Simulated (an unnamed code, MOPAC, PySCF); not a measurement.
Bond stretch in SiC, singlet (an excited spin state: the ground state is a triplet).

- RKS-B3LYP/3-21G = restricted B3LYP/3-21G in PySCF
- RCCSD = CCSD on RHF/cc-pVDZ, frozen core (unnamed code)
- PM7, restricted, heats of formation (MOPAC)

Energies are in kcal/mol, each relative to the lowest point of its own curve between 1.46 and 2.03 Å, where full CI is lowest.

```csv
R / Å,RKS-B3LYP/3-21G,RCCSD,PM7
1.35,78.5,69.3,21.2
1.46,29.3,21.8,(withheld)
1.56,7.8,0.8,0.0
1.63,1.4,16.8,0.3
1.70,0.0,7.2,3.3
1.78,2.6,1.4,9.5
1.83,5.9,0.0,14.5
1.90,(withheld),0.2,22.7
1.96,17.7,(withheld),30.7
2.03,25.1,4.9,40.8
2.13,36.0,(withheld),56.1
2.25,48.8,—,74.6
2.37,60.8,—,92.2
2.55,76.6,—,115.1
2.74,(withheld),—,—
3.02,106.7,—,—
3.29,118.1,—,—
```

Q: What belongs in the gaps?

A: 
- 1.46, PM7: 5.4
- 1.90, RKS-B3LYP/3-21G: 11.8
- 1.96, RCCSD: 1.8
- 2.13, RCCSD: 10.9
- 2.74, RKS-B3LYP/3-21G: 90.6

A dash means that the run gave no value there, or that the column was ended at a point which the program doubted or which failed a test of continuity chosen for this set; such a test can also cut sound points.

The scan ran from 1.35 to 6.35 Å; beyond the distances shown full CI changes its symmetry label. The restricted form behind RKS-B3LYP/3-21G, PM7 keeps the bonding electrons paired and can't separate into open-shell fragments. The T1 diagnostic of CCSD on the restricted reference of RCCSD exceeds 0.045 at 1.35 to 1.63, 2.55 to 3.29 Å. The RCCSD curve breaks between 1.56 and 1.63 Å: the dip at 1.56 Å, where T1 is 0.38, is an artefact and not a real second well, and the points up to there do not join the branch at longer distances. At the minimum RCCSD lies far from FCI: another state is possible.
